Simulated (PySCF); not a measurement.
Two-component Hartree-Fock for Po⁻ (polonium, charge -1)

Start: [Xe] 4f14 5d10 6s2 6p5; 6p1/2 filled at m_j = -1/2, +1/2; 6p3/2 filled at m_j = -1/2, +1/2, +3/2. Calculated with PySCF 2.14 in x2c-SVPall-2c with one added diffuse shell each of s, p type (8s12p7d2f, 93 functions): generalised Hartree-Fock with the X2C-1e Hamiltonian and a Gaussian nucleus; one run each with spin-orbit coupling (SO) switched off, then screened by Boettger's factors.

| spinor shell | electrons | ε, spin-free (eV) | ε, screened SO (eV) | weight of nominal j (screened SO) | rms radius, screened SO (bohr) |
| --- | --- | --- | --- | --- | --- |
| 1s1/2 | 2 | -93628.9 | -93583.3 | 1.000 | 0.0175 |
| 2s1/2 | 2 | -17054.2 | -17039.3 | 1.000 | 0.0706 |
| 2p1/2 | 2 | -14571.3 | -16355.0 | 1.000 | 0.0596 |
| 2p3/2 | 4 | -14571.3 | -13893.0 | 1.000 | 0.0682 |
| 3s1/2 | 2 | -4208.2 | -4202.9 | 1.000 | 0.180 |
| 3p1/2 | 2 | -3491.1 | -3894.1 | 1.000 | 0.172 |
| 3p3/2 | 4 | -3491.1 | -3333.5 | 1.000 | 0.189 |
| 3d3/2 | 4 | -2766.0 | -2833.4 | 1.000 | 0.166 |
| 3d5/2 | 6 | -2766.0 | -2716.1 | 1.000 | 0.170 |
| 4s1/2 | 2 | -1013.8 | -1011.8 | 1.000 | 0.393 |
| 4p1/2 | 2 | -774.95 | -875.55 | 1.000 | 0.396 |
| 4p3/2 | 4 | -774.95 | -734.76 | 1.000 | 0.431 |
| 4d3/2 | 4 | -498.28 | -512.80 | 1.000 | 0.440 |
| 4d5/2 | 6 | -498.28 | -486.48 | 1.000 | 0.447 |
| 4f5/2 | 6 | -193.53 | -195.69 | 1.000 | 0.465 |
| 4f7/2 | 8 | -193.53 | -189.80 | 1.000 | 0.467 |
| 5s1/2 | 2 | -189.90 | -189.20 | 1.000 | 0.867 |
| 5p1/2 | 2 | -119.39 | -139.07 | 1.000 | 0.922 |
| 5p3/2 | 4 | -119.39 | -111.20 | 1.000 | 1.01 |
| 5d3/2 | 4 | -35.628 | -37.324 | 1.000 | 1.24 |
| 5d5/2 | 6 | -35.628 | -33.694 | 1.000 | 1.27 |
| 6s1/2 | 2 | -15.456 | -15.329 | 1.000 | 2.32 |
| 6p1/2 | 2 | -2.335 | -4.278 | 0.984 | 2.93 |
| 6p3/2 | 3 | -2.335 | -1.499 | 0.989 | 3.63 |

```json
{"quantity": "E (hartree)", "spin-free": "-22173.79476", "screened SO": "-22218.31959"}
{"quantity": "M_J", "spin-free": "3/2", "screened SO": "3/2"}
{"quantity": "⟨J²⟩", "spin-free": "3.764", "screened SO": "3.763"}
{"quantity": "⟨L²⟩", "spin-free": "2.006", "screened SO": "2.320"}
{"quantity": "⟨S²⟩", "spin-free": "0.758", "screened SO": "1.078"}
```

Each row is a mean over spinors that exchange with the open shell spreads, by up to 1.644 eV (6s1/2).

Breit and QED terms are absent; they matter most for the inner s and p1/2 levels.

Densities and radii are taken from the X2C orbitals without a picture-change correction, which distorts them close to the nucleus.

Without spin-orbit coupling the j labels of p, d and f shells carry no meaning; the spin-free column gives the mean over the occupied spinors of each nl shell.
